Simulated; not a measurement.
Exchange energies: the exact (Fock) value of the Kohn-Sham orbitals and density-functional approximations, as 100 (|E| - |E exact|)/|E exact|, negative where the magnitude is too small. Species: In2+ [Kr] 4d10 5s1; Rf3+ [Rn] 5f14 7s1; Ca [Ar] 4s2; Al3+ [Ne]; Re [Xe] 4f14 5d5 6s2. Calculated with a radial shooting solver on a logarithmic mesh with Libxc functionals: non-relativistic Kohn-Sham, exchange-only PBE, spin-polarised, spherical densities, point nucleus. Every spin shell is full or empty, so the densities are truly spherical. Functionals are evaluated on that one density, not self-consistently.

| functional | In2+ | Rf3+ | Ca | Al3+ | Re |
|---|---|---|---|---|---|
| exact (hartree) | -153.319 | -527.239 | -35.1658 | -17.3929 | -309.859 |
| LDA | -4.90 | -3.35 | -7.36 | -8.62 | -3.81 |
| B88 | +0.02 | +0.07 | +0.02 | -0.01 | +0.18 |
| PBEsol | -2.28 | -1.59 | -3.25 | -3.74 | -1.74 |
| OPTX | +1.22 | +2.22 | +0.16 | +0.01 | +1.93 |
| SOGGA | -2.30 | -1.60 | -3.28 | -3.80 | -1.74 |
| B86b | 0.00 | 0.00 | +0.11 | +0.04 | +0.12 |
| revTPSS | -0.91 | -0.86 | -0.55 | -0.31 | -0.80 |
| r2SCAN | -0.09 | -0.22 | -0.02 | +0.14 | -0.09 |
| MS2 | -0.58 | -0.66 | +0.01 | +0.19 | -0.56 |

Timing: 5 timed runs behind this needed 0.15 to 0.5 s of wall time each (median 0.29 s), on one thread (processor not recorded).
